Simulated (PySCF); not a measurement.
One of the candidates below gave these computed data.

All candidates are C4H10ClPSi2.

| technique | computed result |
| --- | --- |
| 13C NMR | chemical shifts (computed TMS as zero) by class: 118.1 (1 C), 116.6 (1 C), 47.8 (1 C), 22.8 (1 C) ppm [GIAO PBE0/pcSseg-1] |
| 1H NMR | chemical shifts (computed TMS as zero) by class: 5.13 (1 H), 4.22 (3 H), 3.69 (1 H), 1.73 (3 H), 1.28 (2 H) ppm [GIAO PBE0/pcSseg-1] |
| Rotational structure | rotational constants A, B, C: 1.612, 0.413, 0.365 GHz [GFN2-xTB] |
| Dipole | 2.07 D [PBE0/pcSseg-1] |
| NMR, other nuclei | isotropic shieldings of nuclei other than C and H, by class: 388 (1 Si), 448 (1 Si), 629 (1 P), 824 (1 Cl) ppm [GIAO PBE0/pcSseg-1] |

Electronic properties: PySCF, gas phase, density fitting. Levels stand in brackets. The structure is a single GFN2-xTB conformer in the gas phase; no vibrational or solvent corrections. Each NMR value is the plain mean over a class of atoms that symmetry, rotation or inversion makes alike.

Question: Which candidate is it?
A. `C#C[C@@H](C)[Si@@H](Cl)[SiH2]P`
B. `P[Si@@H]1CC(Cl)=CC[SiH2]1`
C. `C=C/C(=C/[SiH3])[Si@H](P)Cl`
D. `C[C@@H](Cl)[Si@@H](P)C#C[SiH3]`
E. `C=C/C(=C\[SiH3])[Si@H](P)Cl`

Answer: D. It is `C[C@@H](Cl)[Si@@H](P)C#C[SiH3]`. Numbering: `[CH3:1][C@@H:2]([Cl:3])[Si@@H:4]([PH2:5])[C:6]#[C:7][SiH3:8]`. 4 carbons fall into 4 classes; from least to most shielded: alkyne carbon [C6] (118.1 ppm), alkyne carbon [C7] (116.6 ppm), sp3 C–Cl carbon [C2] (47.8 ppm), methyl carbon [C1] (22.8 ppm). Hydrogen classes from least to most shielded: 1 H on an SiH silicon, Si4 (5.13 ppm), 3 H on an SiH3 silicon, Si8 (4.22 ppm), 1 H on an sp3 C–Cl carbon, C2 (3.69 ppm), 3 H on a methyl carbon, C1 (1.73 ppm), 2 H on a three-coordinate phosphorus, P5 (1.28 ppm). The other shieldings belong to: 388 ppm, SiH silicon [Si4]; 448 ppm, SiH3 silicon [Si8]; 629 ppm, three-coordinate phosphorus [P5]; 824 ppm, alkyl chlorine [Cl3]. The optimised geometry has point group C1 and is an asymmetric top.

The others, at the same levels:
- `P[Si@@H]1CC(Cl)=CC[SiH2]1` fails: its computed 13C shifts are 143.0 (1 C), 129.3 (1 C), 25.2 (1 C), 12.6 (1 C) ppm, 1H shifts are 6.00 (1 H), 4.24 (1 H), 3.89 (1 H), 3.75 (1 H), 2.35 (1 H), 2.15 (1 H), 1.72 (1 H), 1.25 (1 H), 1.05 (2 H) ppm and rotational constant A is 1.332 GHz (against 1.612 GHz).
- `C#C[C@@H](C)[Si@@H](Cl)[SiH2]P` fails: its computed 13C shifts are 88.9 (1 C), 77.5 (1 C), 18.3 (1 C), 18.1 (1 C) ppm, 1H shifts are 5.39 (1 H), 4.07 (1 H), 4.05 (1 H), 2.39 (1 H), 1.55 (1 H), 1.42 (3 H), 1.06 (2 H) ppm and rotational constant A is 1.195 GHz (against 1.612 GHz).
- `C=C/C(=C/[SiH3])[Si@H](P)Cl` fails: its computed 13C shifts are 164.8 (1 C), 153.6 (1 C), 152.5 (1 C), 123.0 (1 C) ppm, 1H shifts are 7.13 (1 H), 6.66 (1 H), 6.35 (1 H), 5.46 (1 H), 5.15 (1 H), 4.47 (3 H), 1.47 (2 H) ppm and rotational constant A is 0.935 GHz (against 1.612 GHz).
- `C=C/C(=C\[SiH3])[Si@H](P)Cl` fails: its computed 13C shifts are 168.1 (1 C), 146.7 (1 C), 145.1 (1 C), 129.5 (1 C) ppm, 1H shifts are 6.87 (1 H), 6.67 (1 H), 5.93 (1 H), 5.92 (1 H), 5.92 (1 H), 4.24 (3 H), 1.26 (2 H) ppm and rotational constant A is 1.184 GHz (against 1.612 GHz).

Each candidate is one conformer, not necessarily the lowest. The conformers computed, where there is a choice (atom-mapped SMILES and torsion angles):
- `[CH3:1][C@@H:2]([Cl:3])[Si@@H:4]([PH2:5])[C:6]#[C:7][SiH3:8]`: C1–C2–Si4–P5 -52°, H–P5–Si4–C2 -80°, H–P5–Si4–C2 -173°
- `[CH:1]#[C:2][C@@H:3]([CH3:4])[Si@@H:5]([Cl:6])[SiH2:7][PH2:8]`: C2–C3–Si5–Cl6 175°, C3–Si5–Si7–P8 -176°, H–P8–Si7–Si5 46°, H–P8–Si7–Si5 -47°
- `[CH2:1]=[CH:2]/[C:3](=[CH:4]/[SiH3:5])[Si@H:6]([PH2:7])[Cl:8]`: C1–C2–C3–C4 -158°, C2–C3–Si6–P7 -100°, H–P7–Si6–C3 73°, H–P7–Si6–C3 166°
- `[CH2:1]=[CH:2]/[C:3](=[CH:4]\[SiH3:5])[Si@H:6]([PH2:7])[Cl:8]`: C1–C2–C3–C4 -179°, C2–C3–Si6–P7 -178°, H–P7–Si6–C3 47°, H–P7–Si6–C3 -46°

The conformers of `P[Si@@H]1CC(Cl)=CC[SiH2]1` aren't listed.

Run times: 5 timed runs behind this (PBE0/pcSseg-1 NMR shielding; inputs of 18 atoms) took 47 to 98 s of wall time each (median 49 s), on one thread of Arm Neoverse N1 or Arm Neoverse V1. The hosts were shared with other jobs, which can slow a run.
